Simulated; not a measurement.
Task: Valence configurations of Cf (all share [Rn]). All-electron calculation, Dirac Kohn-Sham, BLYP, spin-unpolarised, spherical densities, point nucleus; open shells fill j = l - 1/2 first. Program: a radial shooting solver on a logarithmic mesh with Libxc functionals. Order these by energy: 5f7.5 6d3 7s1 7p0.5; 5f10 7s2; 5f9 6d2 7s1; 5f8 6d2 7s2; 5f10 7s1 7p1; 5f9 7s2 7p1; 5f8.5 6d2 7s1 7p0.5; 5f10 6d0.5 7s1.5; 5f10 6d1 7s1.

Result: From the lowest, in eV above it: 5f10 7s2 0.000; 5f10 6d0.5 7s1.5 1.495; 5f10 7s1 7p1 2.790; 5f10 6d1 7s1 3.003; 5f9 7s2 7p1 4.122; 5f9 6d2 7s1 5.953; 5f8.5 6d2 7s1 7p0.5 8.767; 5f8 6d2 7s2 9.495; 5f7.5 6d3 7s1 7p0.5 16.313. NIST lists [Rn] 5f10 7s2 as the ground configuration; this level of theory agrees among the configurations tried. The energies are those of spherical spin-averaged densities, not of single terms. No valid solution was reached for [Rn] 5f11 7s1.

Time and hardware: 10 timed runs behind this (1 unconverged or failed) lasted 0.22 to 2.4 s of wall time each (median 0.24 s), on one thread (processor not recorded).
